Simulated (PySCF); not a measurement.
# Where the electron goes

Species: B(THF)F3, C₄H₈BF₃O.
Structure used (PBE0-D3(BJ)/def2-SVP), in Å, numbered top down from 1:
```
atom  x, y, z in Å
B1     0.4094    0.5276   -2.0957
O2     0.3563    0.5849   -0.4449
C3     1.1117   -0.4380    0.2472
C4     0.3535   -0.6394    1.5424
C5    -1.0906   -0.4077    1.1071
C6    -0.9545    0.7588    0.1499
H7     2.1403   -0.0740    0.3572
H8     1.1084   -1.3398   -0.3832
H9     0.5280   -1.6359    1.9710
H10    0.6578    0.1098    2.2907
H11   -1.4749   -1.2896    0.5716
H12   -1.7708   -0.1862    1.9409
H13   -1.6896    0.7773   -0.6633
H14   -0.9523    1.7334    0.6601
F15    1.7367    0.4203   -2.3431
F16   -0.1843    1.6899   -2.4586
F17   -0.3137   -0.5922   -2.3889
```

Method: PySCF, TDDFT CAM-B3LYP/def2-SVPD, vertical, gas phase, core orbitals frozen in the response.

Frontier orbitals with the atoms that hold most of them (Löwdin shares over 4%, at most four atoms; ? is withheld):

```tsv
orbital	ε (eV)	atoms
LUMO+2	1.67	H11 20%, O2 11%, H10 10%, C5 10%
LUMO+1	1.58	H9 12%, H12 11%, C6 10%, H14 10%
LUMO	0.82	?
HOMO	?	?
HOMO-1	-11.77	C4 21%, C5 20%, H10 12%, H11 12%
HOMO-2	-12.02	F16 35%, F15 32%, F17 31%
HOMO-3	-12.27	F15 18%, C6 17%, C5 16%, C4 11%
```

Task: Which atoms hold the HOMO, and with what shares?

Result: O2 (bonded to B and 2 C) 46%; C6 (bonded to C, O and 2 H) 11%; C3 (bonded to C, O and 2 H) 11%; H14 (bonded to C) 7%. By element: oxygen 46%, carbon 22% or more, hydrogen 7% or more.

Task: Which atoms hold the LUMO, and with what shares?

Result: C4 (bonded to 2 C and 2 H) 15%; C5 (bonded to 2 C and 2 H) 12%; H10 (bonded to C) 9%; H12 (bonded to C) 9%. By element: carbon 27% or more, hydrogen 18% or more.

Task: What is the HOMO energy, and the HOMO–LUMO gap?

Result: ε(HOMO) = -10.76 eV; the gap is 11.58 eV (0.4254 hartree).

Task: The HOMO–LUMO gap is 11.58 eV. Where does the response calculation put the lowest singlet, and from which orbitals?

Result: S1 is at 8.62 eV (f = 0.0097), 2.96 eV below the gap, made of HOMO→LUMO (88%). 

Next come S2 at 9.32 eV (f 0.0010), HOMO→LUMO+1 (27%), HOMO→LUMO+4 (25%), HOMO-1→LUMO (22%); S3 at 9.34 eV (f 0.0034), HOMO-1→LUMO (33%), HOMO→LUMO+4 (25%), HOMO→LUMO+1 (14%); S4 at 9.53 eV (f 0.0012), HOMO→LUMO+2 (35%), HOMO→LUMO+1 (18%), HOMO→LUMO+4 (17%); S5 at 9.68 eV (f 0.0069), HOMO→LUMO+1 (31%), HOMO→LUMO+2 (30%), HOMO-1→LUMO (22%).

Löwdin shares depend on the basis, the more so with diffuse functions.

One conformer stands for the species.

Timing: the TDDFT CAM-B3LYP/def2-SVPD run behind this (17 atoms in its input) took 76 s of wall time on one thread of Arm Neoverse V2, with a peak memory of 1.1 GiB. The host was shared, so the time is rough.
